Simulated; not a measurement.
Polarisabilities and homonuclear dispersion coefficients (atomic units). All-electron calculation, non-relativistic Kohn-Sham, LDA (Slater exchange, Perdew-Wang correlation), spin-polarised, spherical densities, point nucleus; open shells are filled with parallel spins first (spin-orbit coupling, left out, can overturn this in heavy ions). Program: a radial shooting solver on a logarithmic mesh with Libxc functionals. Response by self-consistent Sternheimer equations with the Hartree and adiabatic LDA kernel. For heavy and open-shell atoms this level of theory can miss by tens of per cent. "Uncoupled" leaves out the induced potential. Quadrupole and octupole values are given only where no p, d or f shell is open. The Sternheimer factor gamma scales a distant field gradient at the nucleus by 1 - gamma.

Cu: configuration [Ar] 3d10 4s1; alpha1 (bohr^3) 41.52; alpha1, uncoupled 62.10; alpha2 (bohr^5) 387.9; alpha3 (bohr^7) 6428; C6 266.8; C8 12670; Sternheimer gamma -9.82; recommended alpha1 46.5 +/- 0.5
Th+: configuration [Rn] 6d1 7s2; alpha1 (bohr^3) 121.5; alpha1, uncoupled 251.1; C6 1823
Sg3+: configuration [Rn] 5f14 6d3; alpha1 (bohr^3) 9.005; alpha1, uncoupled 14.11; C6 62.60
Re: configuration [Xe] 4f14 5d5 6s2; alpha1 (bohr^3) 84.76; alpha1, uncoupled 169.4; C6 1020; recommended alpha1 62 +/- 3
Cr: configuration [Ar] 3d5 4s1; alpha1 (bohr^3) 68.31; alpha1, uncoupled 106.3; C6 561.7; recommended alpha1 83 +/- 12
Ir+: configuration [Xe] 4f14 5d7 6s1; alpha1 (bohr^3) 31.85; alpha1, uncoupled 53.60; C6 244.4
Gd2+: configuration [Xe] 4f7 5d1; alpha1 (bohr^3) 12.37; alpha1, uncoupled 18.73; C6 74.02
Au: configuration [Xe] 4f14 5d10 6s1; alpha1 (bohr^3) 54.20; alpha1, uncoupled 88.73; alpha2 (bohr^5) 523.1; alpha3 (bohr^7) 10610; C6 476.6; C8 24790; Sternheimer gamma -56.7; recommended alpha1 36 +/- 3

Recommended values: Schwerdtfeger and Nagle, table of static dipole polarisabilities (2023 update), measured or computed.

Beside tabulated values, note that relativity, absent from the non-relativistic runs, is large for the heavy elements.

Run times: 8 timed runs behind this took 0.55 to 1.9 s of wall time each (median 1.6 s), on one thread (processor not recorded).
